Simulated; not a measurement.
Exchange energies: the exact (Fock) value of the Kohn-Sham orbitals and density-functional approximations, as 100 (|E| - |E exact|)/|E exact|, negative where the magnitude is too small. Species: Fr4+ [Hg] 6p3; F2+ [He] 2s2 2p3; Bh [Rn] 5f14 6d5 7s2; Si2+ [Ne] 3s2. Calculated with a radial shooting solver on a logarithmic mesh with Libxc functionals: non-relativistic Kohn-Sham, exchange-only PBE, spin-polarised, spherical densities, point nucleus. Every spin shell is full or empty, so the densities are truly spherical. Functionals are evaluated on that one density, not self-consistently.

functional,Fr4+,F2+,Bh,Si2+
exact (hartree),-393.230,-9.17876,-552.998,-19.7313
LDA,-3.71,-10.25,-3.33,-8.32
B88,+0.02,-0.16,+0.05,+0.09
PBE,-0.38,-0.84,-0.33,-0.45
revPBE,-0.30,-0.05,-0.27,+0.02
PW86,-0.46,+0.50,-0.48,+0.70
WC,-0.64,-2.33,-0.55,-1.61
AM05,-3.52,-8.46,-3.18,-7.20
SOGGA,-1.79,-4.48,-1.60,-3.61
G96,+0.43,-0.09,+0.47,+0.14
APBE,+0.19,+0.49,+0.18,+0.75
SCAN,+0.01,+0.06,-0.03,+0.28
r2SCAN,-0.23,-0.10,-0.25,+0.04
MS2,-0.70,+0.28,-0.69,+0.23
Tao-Mo,-0.87,+0.15,-0.83,+0.03
TASK,-1.78,-2.59,-1.62,-3.04

Run times: 4 timed runs behind this took 0.1 to 0.4 s of wall time each, on one thread (processor not recorded).
